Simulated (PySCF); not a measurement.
Compound: C7H6F (doublet state).
Geometry (GFN2-xTB, Å), atoms numbered from 1 in this order:
```xyz
14
C7H6F angstrom
C      3.1295   -0.6423   -0.4435
C      1.9703   -0.3180   -0.3187
C      0.6453    0.0277   -0.1657
C     -0.0182    1.1382   -0.7099
C     -1.3296    1.1500   -0.3508
C     -1.6671   -0.0299    0.5008
C     -0.3338   -0.7821    0.6472
F     -0.4472   -2.0792    0.1676
H      4.1349   -0.9161   -0.5601
H      0.4702    1.8701   -1.3289
H     -2.0602    1.8851   -0.6322
H     -2.4020   -0.6768    0.0140
H     -2.0807    0.2684    1.4668
H     -0.0120   -0.8956    1.6913
```

As a line formula: `C#C[C]1C=CC[C@H]1F` [radical].

Method used: UKS B3LYP, pcH-1 on C F H, non-relativistic, mean-field spin-orbit, GIAO in PySCF 2.14.0. Isolated species at its GFN2-xTB geometry, gas phase. A GFN2-xTB geometry isn't a minimum of the functional, and hyperfine couplings can be far from their values at a DFT geometry. No stability test was run, so a lower SCF solution isn't excluded. ⟨S²⟩ is 0.780 where a pure state has 0.75.

Mulliken spin populations: C1 +0.378, C2 -0.186, C3 +0.544, C4 -0.213, C5 +0.509, C6 -0.038, C7 -0.025, F8 +0.014, H9 -0.016, H10 +0.007, H11 -0.022, H12 +0.016, H13 +0.014, H14 +0.017. Main spin sites, with 60 % or more of the largest population: C1, C3, C5; positions count bonds from the nearest.

What dipolar couplings does the calculation give for H12, H13, H14?

```
atom         position  distance from C3 (Å)  T1 (MHz)     T2    T3
 H12  2 bonds from C5                  3.13     -3.03  -1.38  4.41
 H13  2 bonds from C5                  3.19     -3.26  -1.41  4.66
 H14  2 bonds from C3                  2.18     -2.54  -1.71  4.25
```

Estimate them with point dipoles: put each population ρk at its nucleus, leave out the nucleus itself and the atom bound to it, and sum T = Σ [ρk/(2S)]·C·(3 n nᵀ − 1)/r³ with C = μ0 gₑ μB g_N μN/(4π h) = 79.06 MHz Å³.

```
atom  T1 (MHz)     T2    T3  T3, computed  difference in T3 (%)
 H12     -4.47  -3.23  7.69          4.41                   +75
 H13     -4.35  -3.31  7.66          4.66                   +64
 H14     -4.44  -3.23  7.67          4.25                   +80
```

In T3 the estimate is closest for H13 (+64 %, 3.19 Å from C3) and worst for H14 (+80 %, 2.18 Å).

Hardware: one thread, Arm Neoverse V1 (aarch64), shared host with 32 logical CPUs at a one-minute load of 36. Cost: 63 s wall (with the writing of density and orbital grids), 1.0 GiB resident at most.
